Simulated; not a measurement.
Reactions of C₂H₆SZn, SMILES `C[CH2][Zn][SH]`.

Program: an electronic-structure code. Geometries: PBE0-D4/def2-TZVP. ΔE: electronic, gas phase. CBS: MP2 limit from def2 TZ/QZ plus the TZ coupled-cluster correction, frozen cores. This one scheme is used for every species. Functionals use def2-TZVPP. B3LYP here is the variant with VWN-RPA as its local correlation; programs differ in this. For Ge, Mg outer-core shells are correlated without core-valence functions, which leaves a few kJ/mol of doubt a bond. Scalar relativity is left out up to krypton. Each species was taken in one conformer, which may not be the lowest. Close contacts that the SMILES don't draw, and that count in the energies: Cl···B 2.22 Å in `B[SiH2]CCl`.

```
                                                                               reaction  B3LYP-D4 (kcal/mol)  PBE0-D4 (kcal/mol)  PBE-D4 (kcal/mol)  MP2/CBS(def2) (kcal/mol)  CCSD(T)/CBS(def2) (kcal/mol)
                    `C[CH2][Zn][SH]` + `C[O][Mg][F]` → `C[CH2][Zn][F]` + `C[O][Mg][SH]`                 13.2                13.3               12.7                      14.6                          13.4
                               `C[CH2][Zn][SH]` + `NC(F)S` → `[SH][Zn][SH]` + `CCC(N)F`                -37.0               -37.6              -34.7                     -38.9                         -39.4
                `C[CH2][Zn][SH]` + `CC[SiH](N)[SiH3]` → diethylzinc + `N[SiH]([SiH3])S`                 14.5                14.7               13.3                      14.4                          15.2
`C[CH2][Zn][SH]` + `[SiH3][CH2][GeH2][Cl]` → `C[CH2][Zn][Cl]` + `[SiH3][CH2][GeH2][SH]`                 -4.0                -4.0               -3.7                      -4.1                          -4.3
                                   `C[CH2][Zn][SH]` + `NCCO` → `[OH][Zn][SH]` + `CCCCN`                -23.3               -22.8              -22.2                     -27.1                         -25.9
                     `C[CH2][Zn][SH]` + `B[SiH2]CCl` → `[BH2][Zn][CH2]C` + `S[SiH2]CCl`                 10.9                14.0               14.9                      12.3                          11.9
                              `C[CH2][Zn][SH]` + `N#CCCO` → `O[CH2][Zn][SH]` + `CCCC#N`                  3.4                 3.9                3.1                       4.6                           4.2
                  `C[CH2][Zn][SH]` + `[OH][Mg][Cl]` → `[SH][Zn][Cl]` + `C[CH2][Mg][OH]`                 17.5                17.3               17.2                      17.4                          16.0
                              `C[CH2][Zn][SH]` + `NB(O)O` → `[NH2][Zn][SH]` + `CCB(O)O`                 12.0                11.7               11.2                      10.6                          10.4
       `C[CH2][Zn][SH]` + `C[Si](N)(O)[SiH3]` → `C[CH2][Zn][NH2]` + `C[Si](O)([SiH3])S`                 17.5                17.2               15.4                      16.3                          17.5
```

Largest T1 diagnostic: 0.016, for `[OH][Zn][SH]`.

Wall times of runs on species here (4 to 16 atoms): PBE-D4/def2-TZVPP single point (31 runs), 0.6 to 7.5 s each on 2 to 4 threads, plus one NVIDIA H100 GPU for 3 of the runs; PBE0-D4/def2-TZVPP single point (31 runs), 0.65 to 8 s each on 2 to 4 threads, plus one NVIDIA H100 GPU for 3 of the runs; B3LYP-D4/def2-TZVPP single point (31 runs), 0.85 to 14 s each on 2 to 4 threads, plus one NVIDIA H100 GPU for 3 of the runs; PBE0-D4/def2-TZVP relaxation (31 runs), 7 to 79 s each on 2 to 4 threads, plus one NVIDIA H100 GPU for 3 of the runs; CCSD(T)/def2-TZVPP single point (20 runs), 2.3 s to 4.6 min each on 2 to 4 threads, plus one NVIDIA H100 GPU for 4 of the runs; PBE0-D4/def2-TZVP vibrational analysis (23 runs), 8.5 s to 7.7 min each on 2 to 4 threads, plus one NVIDIA H100 GPU for 2 of the runs. They ran on various AMD EPYC, Arm Neoverse and Intel Xeon processors (where recorded). Some hosts and some GPUs were shared, and the program was a development build.
